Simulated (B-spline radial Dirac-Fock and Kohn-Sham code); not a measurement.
## Relativistic shifts of the levels of Cf⁸⁸⁺

System: californium as Cf⁸⁸⁺ in the configuration [He] 2s2 2p6.

Both columns are ΔSCF binding energies of the configuration average from a radial finite-basis atomic code: non-relativistic Hartree-Fock with a point nucleus, and Dirac-Fock with a finite nucleus and the Coulomb interaction alone, averaged over the two j levels with weights 2j+1.

```csv
shell,Hartree-Fock (eV),Dirac-Fock (eV),shift (eV),shift (%)
1s,124350.8,145640.0,+21289.20,+17.12
2s,28939.3,35289.5,+6350.13,+21.94
2p,28421.5,30902.5,+2481.06,+8.73
```

Relativity binds 1s, 2s, 2p more strongly, among those listed most of all 2s in relative terms.

Values without a named source are computed, but for edge energies of neutral atoms, which are taken from tables.
